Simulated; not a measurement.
Reactions of C2H6SZn, SMILES `C[S][Zn][CH3]`.

Program: an electronic-structure code. Geometries: PBE0-D4/def2-TZVP. ΔE: electronic, gas phase. CCSD(T)/CBS adds triple-zeta CCSD(T) − MP2 to the extrapolated MP2 energy (def2 sets, frozen cores). This one scheme is used for every species. Functionals use def2-TZVPP. Elements past krypton have def2 core potentials. For Ge, Nb, Zr outer-core shells are correlated without core-valence functions, which leaves a few kJ/mol of doubt a bond. Scalar relativity is left out up to krypton. Each species was taken in one conformer, which may not be the lowest. Close contacts that the SMILES don't draw, and that count in the energies: Al···Cl 2.46 Å in `Cl[CH2][AlH][Cl]`.

```csv
reaction,ωB97M-V (eV),CCSD/CBS(def2) (eV),PBE0-D4 (eV),B2PLYP (eV)
`C[S][Zn][CH3]` → `CS[CH2][ZnH]`,1.39,1.48,1.40,1.45
`C[S][Zn][CH3]` + `[SiH3]C[CH2][GeH3]` → `[CH3][Zn][CH2][CH2][GeH3]` + `CS[SiH3]`,0.52,0.57,0.52,0.55
`C[S][Zn][CH3]` + `Cl[CH2][AlH][Cl]` → `[CH3][Zn][CH2]Cl` + `C[S][AlH][Cl]`,0.03,0.02,0.02,-0.01
`C[S][Zn][CH3]` + H₂ → `[CH3][ZnH]` + CH₃SH,0.66,0.72,0.69,0.67
`C[S][Zn][CH3]` + CH₃SH → `C[S][Zn][S]C` + CH₄,-1.03,-1.09,-1.08,-1.05
`C[S][Zn][CH3]` + H₂S → `C[S][Zn][SH]` + CH₄,-1.17,-1.23,-1.21,-1.19
`C[S][Zn][CH3]` + `[OH][Nb]([OH])([OH])=[S]` → `C[S][Zn][OH]` + `[CH3][Nb]([OH])([OH])=[S]`,0.97,0.83,0.97,0.95
`C[S][Zn][CH3]` + `[OH][Zr]([OH])([OH])[SH]` → `C[S][ZnH]` + `C[O][Zr]([OH])([OH])[SH]`,0.76,0.80,0.74,0.74
`C[S][Zn][CH3]` + `B[CH2][AlH2]` → `[CH3][Zn][CH2][AlH2]` + `BSC`,0.12,0.16,0.10,0.08
`C[S][Zn][CH3]` + NH₃ → `C[S][Zn][NH2]` + CH₄,-0.31,-0.35,-0.30,-0.36
```

(1) Give the CCSD(T)/CBS values in the same order. (Estimate.)

Largest T1 diagnostic: 0.023, for `[OH][Nb]([OH])([OH])=[S]`.

Answers

(1) Computed: 1.45, 0.54, 0.02, 0.76, -1.09, -1.21, 0.85, 0.81, 0.11, -0.34 eV.

Wall-clock times of runs on species here (2 to 15 atoms): PBE0-D4/def2-TZVPP single point (26 runs), 0.05 to 12 s each on 2 to 4 threads, plus one NVIDIA H100 GPU for 3 of the runs; PBE0-D4/def2-TZVP vibrational analysis (23 runs), 0.15 s to 3.4 min each on 2 to 4 threads, plus one NVIDIA H100 GPU for 4 of the runs. They ran on various AMD EPYC, Arm Neoverse and Intel Xeon processors (where recorded). Some hosts and some GPUs were shared with other jobs. The program was a development build.
